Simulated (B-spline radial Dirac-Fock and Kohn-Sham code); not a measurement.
Calculated with a B-spline atomic structure program, using Dirac-Fock orbitals of the configuration average with a finite nucleus.

**Question.** This computed X-ray form factor belongs to an atom or ion in its tabulated ground configuration. Which?

```
sin θ/λ (Å⁻¹)     f₀
         0.25  8.910
          0.3  8.871
         0.45  8.712
          1.2  7.206
          1.4  6.683
          1.8  5.610
          2.5  3.936
            3  3.034
            6  1.227
```

**Answer.** Sr²⁹⁺, with 9 electrons in [He] 2s2 2p5. f₀ tends to the number of electrons as s goes to zero, which the first rows give only roughly, and the rate of fall reflects the nuclear charge, 38.

**Question.** This computed X-ray form factor belongs to an atom or ion in its tabulated ground configuration. Which?

```
sin θ/λ (Å⁻¹)      f₀
         0.05  74.523
          0.2  68.201
          0.3  61.699
         0.35  58.335
         0.45  52.001
          0.5  49.151
          0.7  39.928
          3.5   8.488
            4   6.967
```

**Answer.** Pb⁷⁺, with 75 electrons in [Xe] 4f14 5d7. f₀ tends to the number of electrons as s goes to zero, which the first rows give only roughly, and the rate of fall reflects the nuclear charge, 82.

**Question.** This computed X-ray form factor belongs to an atom or ion in its tabulated ground configuration. Which?

| sin θ/λ (Å⁻¹) | f₀ |
| --- | --- |
| 0.35 | 22.372 |
| 0.5 | 21.745 |
| 0.9 | 19.272 |
| 1.4 | 15.379 |
| 1.8 | 12.391 |
| 2 | 11.088 |
| 2.5 | 8.537 |
| 3 | 6.913 |
| 6 | 3.366 |

**Answer.** Ho⁴⁴⁺, with 23 electrons in [Ar] 3d5. f₀ tends to the number of electrons as s goes to zero, which the first rows give only roughly, and the rate of fall reflects the nuclear charge, 67.

**Question.** This computed X-ray form factor belongs to an atom or ion in its tabulated ground configuration. Which?

```
sin θ/λ (Å⁻¹)      f₀
         0.15  69.149
          0.2  67.108
         0.25  64.689
          0.8  37.521
          1.2  26.316
          1.6  19.439
          2.5  13.053
            4   7.307
            6   4.573
```

**Answer.** Po¹²⁺, with 72 electrons in [Xe] 4f14 5d4. f₀ tends to the number of electrons as s goes to zero, which the first rows give only roughly, and the rate of fall reflects the nuclear charge, 84.
